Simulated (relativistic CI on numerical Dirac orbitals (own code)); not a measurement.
## Fm2+: 4f photoemission

Computed with this model: Dirac-Coulomb-Breit CI, orbitals from a KLI potential per configuration, a model potential for QED, valence Slater integrals scaled by 0.9, multiplet model of photoemission in the sudden approximation; configurations [Rn] 5f12 → [Xe] 4f13 5d10 5f12 6s2 6p6; 300 K; Lorentzian 0.7 eV and Gaussian 0.6 eV FWHM. Energies are those of the free ion, without screening or charge transfer. The energies are binding energies and can lie tens of eV above those of solids. S is read from ⟨S²⟩ = S(S + 1).

Computed curve for free ion, scaled to 100 at the maximum (points under 2 are left out and the grid is thinned):

```tsv
Energy (eV)	Intensity
587.6	2.0
588.1	2.7
588.6	3.8
589.1	6.0
589.7	13.2
590.2	33.7
590.7	72.5
591.2	98.7
591.7	83.7
592.2	42.7
592.7	24.2
593.2	15.3
593.8	14.3
594.3	23.6
594.8	23.7
595.3	17.2
595.8	16.7
596.3	15.8
596.8	11.8
597.3	9.8
597.9	9.4
598.4	5.8
598.9	3.3
599.4	2.2
607.7	2.5
608.2	3.6
608.7	6.0
609.2	12.6
609.8	34.9
610.3	56.3
610.8	71.8
611.3	65.9
611.8	65.3
612.3	36.3
612.8	15.5
613.3	7.9
613.9	4.3
614.4	3.2
614.9	2.7
615.4	2.0
```

The ground state has S = 0.98, and the centroid lies at 600.30 eV.
